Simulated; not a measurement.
Reactions of C2H5ClFGaO, SMILES `CC[O][Ga]([F])[Cl]`.

Isolated molecules relaxed with PBE0-D4/def2-TZVP; ΔE leaves out vibrations. CCSD(T)/CBS is the MP2 limit (def2-TZVPP, def2-QZVPP) plus CCSD(T) − MP2 in def2-TZVPP, frozen cores. This one scheme is used for every species. Functionals use def2-TZVPP. B3LYP here is the variant with VWN-RPA as its local correlation; programs differ in this. def2 core potentials past Kr. For Ga, Ge, I, Sn outer-core shells are correlated without core-valence functions, which leaves a few kJ/mol of doubt a bond. Scalar relativity is left out up to krypton. One conformer a species, not always the lowest.

| reaction | HF/CBS(def2) (kJ/mol) | CCSD/CBS(def2) (kJ/mol) | B3LYP-D4 (kJ/mol) | MP2/CBS(def2) (kJ/mol) |
| --- | --- | --- | --- | --- |
| `CC[O][Ga]([F])[Cl]` + `O[B-]1(O)OC(C(F)(F)F)=CC(C(F)(F)F)=[O+]1` → `FC(F)(F)C1=CC(C(F)(F)F)=[O+][Ga-]([F])([Cl])[O]1` + `CCOB(O)O` | -184 | -152 | -148 | -142 |
| `CC[O][Ga]([F])[Cl]` + `[OH][AlH][I]` → `CC[O][AlH][I]` + `[OH][Ga]([F])[Cl]` | -4 | -1 | -1 | -1 |
| `CC[O][Ga]([F])[Cl]` + `C[Si](C)(C)C` → `C[Si](C)(C)[CH2][Ga]([F])[Cl]` + `CCO` | 48 | 25 | 27 | 22 |
| `CC[O][Ga]([F])[Cl]` + `C#CO` → `C#COCC` + `[OH][Ga]([F])[Cl]` | -21 | -18 | -17 | -22 |
| `CC[O][Ga]([F])[Cl]` + `C[SiH2][SnH2][CH3]` → `C[SiH2][Ga]([F])[Cl]` + `CC[O][SnH2][CH3]` | 17 | 15 | 11 | 19 |
| `CC[O][Ga]([F])[Cl]` + `CC(C)(C)[O][AlH2]` → `CC(C)(C)[O][Ga]([F])[Cl]` + `CC[O][AlH2]` | -3 | -6 | -6 | -7 |
| `CC[O][Ga]([F])[Cl]` + H₂ → `[F][GaH][Cl]` + `CCO` | 8 | 23 | 26 | 36 |
| `CC[O][Ga]([F])[Cl]` + `[CH3][GeH]([F])[GeH3]` → `[F][Ga]([Cl])[GeH3]` + `CC[O][GeH]([CH3])[F]` | -33 | -29 | -29 | -27 |
| `CC[O][Ga]([F])[Cl]` + `[CH3][SnH3]` → `[F][GaH][Cl]` + `CC[O][SnH2][CH3]` | 23 | 18 | 22 | 17 |
| `CC[O][Ga]([F])[Cl]` + `OC[Si](O)(O)O` → `O[CH2][Ga]([F])[Cl]` + `CCO[Si](O)(O)O` | -72 | -69 | -70 | -67 |

Problem. Give the CCSD(T)/CBS values in the same order. (Best estimate.)

Solution. The program gave: -146, 0, 23, -18, 15, -6, 29, -28, 19, -67 kJ/mol.

Largest T1 diagnostic: 0.015, for `O[B-]1(O)OC(C(F)(F)F)=CC(C(F)(F)F)=[O+]1`.

Wall-clock times of runs on species here (2 to 19 atoms): PBE0-D4/def2-TZVPP single point (27 runs), 0.05 to 16 s each on 2 to 11 threads, plus one NVIDIA H100 GPU for 12 of the runs; PBE0-D4/def2-TZVP vibrational analysis (12 runs), 0.15 s to 4.5 min each on 2 to 4 threads, plus one NVIDIA H100 GPU for 2 of the runs. They ran on various AMD EPYC, Arm Neoverse and Intel Xeon processors (where recorded). Some hosts and some GPUs were shared with other jobs. The program was a development build.
